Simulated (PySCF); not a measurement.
## Working out the electron affinity of Po

Po⁻ [Xe] 4f14 5d10 6s2 6p5 (2P) → Po [Xe] 4f14 5d10 6s2 6p4 (3P). Computed with PySCF 2.14 in aug-cc-pVDZ-PP with ECP60MDF (5s4p3d, 32 functions), with a scalar-relativistic core potential. Frozen: 5s2 5p6 5d10. Energies in hartree (1 hartree = 27.21139 eV):

```json
{"part": "UHF", "Po⁻ (lower)": "-236.754696", "Po (upper)": "-236.720110"}
{"part": "MP2 opposite-spin", "Po⁻ (lower)": "-0.056980", "Po (upper)": "-0.039793"}
{"part": "MP2 same-spin", "Po⁻ (lower)": "-0.020012", "Po (upper)": "-0.014044"}
```

Q: What does Hartree-Fock give?

A: (-236.720110) − (-236.754696) = 0.034586 hartree = 0.941 eV.

Q: What do MP2 and SCS-MP2 (6/5 opposite-spin, 1/3 same-spin) give?

A: The opposite-spin parts differ by 0.468 eV and the same-spin parts by 0.162 eV. MP2: 0.941 + (0.468) + (0.162) = 1.571 eV. SCS-MP2: 0.941 + 1.2 × (0.468) + (0.162)/3 = 1.557 eV.

A double-zeta basis recovers only part of the correlation energy.
